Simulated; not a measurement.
Values are calculated unless marked as measured or tabulated.
No78+, configuration [Ar] 3d6 (the NIST ground configuration).

Level of theory: Dirac Kohn-Sham, LB94 model potential, spin-unpolarised, spherical densities, finite nucleus; open shells fill j = l - 1/2 first; Fermi nuclear charge, rms radius 5.9 fm (estimated from 0.836 A^(1/3) + 0.57 fm) (a radial shooting solver on a logarithmic mesh with Libxc functionals).

Energy parts (eV):
part                   energy
kinetic            1110574.11
electron-nucleus  -2007446.12
Hartree              92896.59
(The LB94 potential has no energy functional, so no total or exchange-correlation energy is given.)

Orbitals (lengths in bohr, moments of r in powers of bohr; <r^-3> diverges for s and p1/2; r(max) is where P^2 peaks; r(90%) holds 90 % of the orbital's charge):
orbital,occ.,eigenvalue (eV),<r^-3>,r(90%),r(max),<r>
1s1/2,2,-156284.0,-,0.0218,0.006629,0.01160
2s1/2,2,-35408.34,-,0.0759,0.04101,0.04757
2p1/2,2,-34586.92,-,0.0649,0.02816,0.03779
2p3/2,4,-27998.00,52630,0.0802,0.03847,0.04934
3s1/2,2,-13316.21,-,0.179,0.1147,0.1214
3p1/2,2,-12962.05,-,0.171,0.1050,0.1127
3p3/2,4,-11281.49,14930,0.196,0.1241,0.1314
3d3/2,4,-10769.36,2727,0.172,0.09363,0.1118
3d5/2,2,-10438.06,1963,0.179,0.09851,0.1171

The highest occupied level is 3d5/2 at -10438.1 eV. Summed over all electrons, <r^2> = 0.2555 bohr^2, which gives a Langevin (diamagnetic) susceptibility term of -0.202 x 10^-6 cm^3/mol. The electron density at the nucleus is 1.435e+07 e/bohr^3.

Time and hardware: the calculation behind this took 0.07 s of wall time on one thread (processor not recorded).
